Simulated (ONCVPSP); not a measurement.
# Pseudopotential generation for Fr (Z = 87): ONCV, LDA (Perdew-Wang 92), fully relativistic.

| Property | Result |
| --- | --- |
| Element | francium |
| Generator | ONCVPSP 4.0.1 |
| Type | optimised norm-conserving Vanderbilt (ONCV) |
| Functional | LDA (Perdew-Wang 92) |
| Relativity | fully relativistic |
| Frozen core | [Xe] 4f14 5d10 |
| Valence charge | 9 |
| Reference configuration | 6s2 6p6 7s0.5 7p0.5 |
| Partial waves | 6s+7s: rc 3.15 bohr, ncon 4, nbas 7, qcut 3.7 1/bohr, 2 projectors; 6p+7p: rc 3.35 bohr, ncon 4, nbas 7, qcut 4.7 1/bohr, 2 projectors; d scattering state at 0.35 Ha: rc 3.45 bohr, ncon 4, nbas 9, qcut 3.3 1/bohr, 2 projectors, debl 3.9 Ha |
| Local potential | polynomial inside 2.40 bohr (lpopt 5, dvloc0 0 Ha) |
| Core correction | polynomial model core, fcfact 0.45 |

Open shells are filled in proportion to 2j + 1.

In the d channel the program set the typed energies aside and used 0.050, 3.950 Ha (j = l + 1/2; the other j can differ).

(1) Estimate the cutoffs (Ha) at which the residual kinetic energy of the hardest occupied pseudo-wave falls to 1 and 0.1 mHa per electron.

(2) Does the potential have ghost states?

(3) Tests: 6s2 6p6 7s1 7p0; 6s2 6p6 7s0 7p0; 6s2 6p6 7s0.5 7p0; 6s2 6p6 6d0.5 7s0.5 7p0. Which has the largest error in its energy relative to the reference configuration, and how large is it?

## Answers

(1) 4.0 Ha and 6.4 Ha. The cutoffs count occupied waves only; projector 2 of the d channel, the hardest unoccupied one, needs 10 Ha at the loose tolerance.

(2) No bound ghost flagged; GHOST(+) flagged for s at 62.1 eV.

(3) 6s2 6p6 7s0 7p0, with -0.1 meV (all-electron minus pseudo) on +3.35 eV.

The ONCVPSP run behind this took 12 s of wall time on one thread (processor not recorded).
